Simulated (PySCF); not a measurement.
ClO, charge +1, triplet, at a GFN2-xTB geometry (a state made from the parent by changing its charge; the spin is typed, not shown lowest). Base run: HF/cc-pVDZ in PySCF.

Geometry (Å):
```xyz
2

Cl     0.0000     0.0000    -0.4631
O      0.0000     0.0000     0.9842
```
Charge +1, spin multiplicity 3.
Orbitals are unrestricted.
All else is at PySCF's defaults.
Base energy -533.86904 Eh.

The base run was repeated with changes; each row names its change, and settings that it needs were set with it.

| change | ΔE vs base (µEh) | SCF cycles | <S^2> | outcome |
|---|---|---|---|---|
| base | 0.0 | 12 | 2.038 | converged |
| conv_tol = 1e-4 | 0.1 | 8 | 2.038 | converged |
| diis_space = 2 | 0.0 | 18 | 2.038 | converged |
| solver = newton | 0.0 | - | 2.038 | converged |
| DIIS = ADIIS | 0.0 | 32 | 2.038 | converged |
| init_guess = atom | 0.0 | 12 | 2.038 | converged |
| diis_space = 4 | 0.0 | 14 | 2.038 | converged |
| conv_tol_grad = 1e-3 | 0.0 | 12 | 2.038 | converged |
| level_shift = 0.5 (with mf.max_cycle = 100) | 0.0 | 18 | 2.038 | converged |
| level_shift = 1.0 (with mf.max_cycle = 100) | 0.0 | 24 | 2.038 | converged |
| DIIS = EDIIS | - | 50 | - | not converged |
| conv_tol = 1e-7 | 0.0 | 10 | 2.038 | converged |
| solver = newton; init_guess = 1e | 0.0 | - | 2.038 | converged |

Open shells are given as the SCF converged; they aren't shown to be the lowest states, and a large step between rows can be another state.
